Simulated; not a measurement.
Input and output for CH4FInSe, SMILES `C[Se][InH][F]`.

```yaml
crystal:
  periodic: [false, false, false]
  atoms:
    - {symbol: C, position_ang: [-0.524820, 1.295277, -0.453094]}
    - {symbol: Se, position_ang: [-0.556288, 0.528608, 1.358248]}
    - {symbol: In, position_ang: [0.584360, -1.594339, 0.834880]}
    - {symbol: F, position_ang: [0.990316, -1.550169, -1.088767]}
    - {symbol: H, position_ang: [-1.554303, 1.471244, -0.756465]}
    - {symbol: H, position_ang: [0.021044, 2.234749, -0.405892]}
    - {symbol: H, position_ang: [-0.039000, 0.609991, -1.143873]}
    - {symbol: H, position_ang: [1.078711, -2.995361, 1.654953]}
basis:
  gaussian: {orbitals: x2c-TZVPPall, nuclear_model: gaussian}
hamiltonian: {xc: {name: LC-wPBE}}
output: {forces: true}
```

```sh
$ dft run in.yaml --threads 4 --pin off --events-out ev --progress --plain --max-ram 10444MiB
```

Output, abridged:

```
Functional definition: LC-wPBE
1504 factors; their error is unknown
378 factors; integrals over basis functions are off by at most 5.1e-5 eV
mean field evaluation 1: about -229947.0814 eV, gradient 5.1e1 eV
mean field evaluation 2: about -229945.0745 eV, gradient 6.9e1 eV
mean field evaluation 4: about -229951.6172 eV, gradient 2.5e0 eV
mean field evaluation 8: about -229951.6337 eV, gradient 1.5e-1 eV
mean field evaluation 16: about -229951.6033 eV, gradient 6.5e-4 eV
mean field -229951.60333895 eV, -8450.5655559116 hartree, gradient 8.2e-5 eV, S^2 0.000000; 0 other end points of the search recorded, 0 dependent functions left out
reference -229951.60333896 eV, -8450.5655559118 hartree; 51, 51 occupied and 175, 175 virtual orbitals, 1504 factors
Total energy: -229951.60333896 eV, -8450.5655559118 hartree
Relativity: scalar
Atom 0 at    -0.524820     1.295277    -0.453094 Å, force    -0.000817    -0.138146     0.299882 eV/Å
Atom 1 at    -0.556288     0.528608     1.358248 Å, force     0.153592    -0.156884    -0.351006 eV/Å
Atom 2 at     0.584360    -1.594339     0.834880 Å, force    -0.072285     0.155453    -0.009925 eV/Å
Atom 3 at     0.990316    -1.550169    -1.088767 Å, force    -0.012696    -0.028836     0.119336 eV/Å
Atom 4 at    -1.554303     1.471244    -0.756465 Å, force     0.076957    -0.008208     0.007038 eV/Å
Atom 5 at     0.021044     2.234749    -0.405892 Å, force    -0.038656    -0.064116    -0.018365 eV/Å
Atom 6 at    -0.039000     0.609991    -1.143873 Å, force    -0.040548     0.071264     0.027232 eV/Å
Atom 7 at     1.078711    -2.995361     1.654953 Å, force    -0.065547     0.169473    -0.074192 eV/Å
Dipole moment:    -0.064577    -0.007535     0.306070 e Å
```

It took 4.8 s on 4 threads of an Arm Neoverse V1 on a shared host, with 0.49 GiB of host memory at the peak.
